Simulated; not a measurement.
Species: BCl2, SMILES `Cl[B-]Cl` (charge -1, multiplicity 1).

Q: Give a relaxed geometry from the program with B3LYP-D3(BJ)/def2-TZVPD.

A: The relaxation ends at a bent structure (the atoms follow the SMILES).
Cartesian coordinates (Å) in one orientation:
```xyz
3

Cl     1.510    -0.387     0.000
B     -0.003     0.785     0.000
Cl    -1.507    -0.398     0.000
```
